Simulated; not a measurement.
`C[B](C)[ZnH]` + `N=CF` → `C/N=C\F` + `C[BH][ZnH]` at 400 K and 1 bar (substitution at a C–B bond).

Program: an electronic-structure code. Geometries: PBE0-D4/def2-TZVP. ΔE: electronic, gas phase. CBS: MP2 limit from def2 TZ/QZ plus the TZ coupled-cluster correction, frozen cores. This one scheme is used for every species. Scalar relativity is left out up to krypton. One conformer a species, not always the lowest.

| species | CCSD(T)/CBS energy (Eh) | H − E (kJ/mol) | S (J/(mol·K)) |
| --- | --- | --- | --- |
| `C[B](C)[ZnH]` | -1883.46486 | 248.6 | 395.3 |
| `N=CF` | -193.72220 | 103.2 | 262.4 |
| `C/N=C\F` | -232.97538 | 183.2 | 308.3 |
| `C[BH][ZnH]` | -1844.18606 | 166.8 | 330.3 |

H − E and S are ideal-gas, rigid-rotor, harmonic terms from PBE0-D4/def2-TZVP, for one conformer and one mirror image of each species. 1 Eh = 2625.50 kJ/mol, R = 8.31446 J/(mol·K).

Task: By hand: ΔE, ΔH, ΔS and ΔG.

Result: ΔE = (-232.97538) + (-1844.18606) − (-1883.46486) − (-193.72220) = 0.02562 Eh = 67.3 kJ/mol. Δ(H − E) = 183.2 + 166.8 − 248.6 − 103.2 = -1.8, so ΔH = 65.5 kJ/mol. ΔS = 308.3 + 330.3 − 395.3 − 262.4 = -19.1 J/(mol·K). ΔG = 65.5 − 400 × (-19.1)/1000 = 73.1 kJ/mol.

Task: By hand: the equilibrium constant, and the temperature at which ΔG would vanish if ΔH and ΔS stayed fixed.

Result: log₁₀ K = −ΔG/(RT ln 10) = -9.5. ΔH and −TΔS have one sign here, so there is no such temperature.

ΔH outweighs TΔS. A doubt of 5 kJ/mol in ΔE shifts log₁₀ K by 0.7 here. Other conformers and mirror images would add mixing entropy, several J/(mol·K) or more a flexible species. Modes under 60 cm⁻¹, often nearly free rotors, make the harmonic entropy too high. These are equilibria of isolated gas molecules and say nothing of rates. Largest T1 diagnostic: 0.014 (customary marks: 0.02 for closed shells, 0.045 for open ones).

Wall-clock times of runs on species here (5 to 11 atoms): PBE0-D4/def2-TZVP relaxation (4 runs), 7 to 32 s each; PBE0-D4/def2-TZVP vibrational analysis (4 runs), 18 s to 2.2 min each. They ran on 2 to 4 threads of Arm Neoverse V1 or Arm Neoverse V2 (where recorded). Some hosts were shared, and the program was a development build.
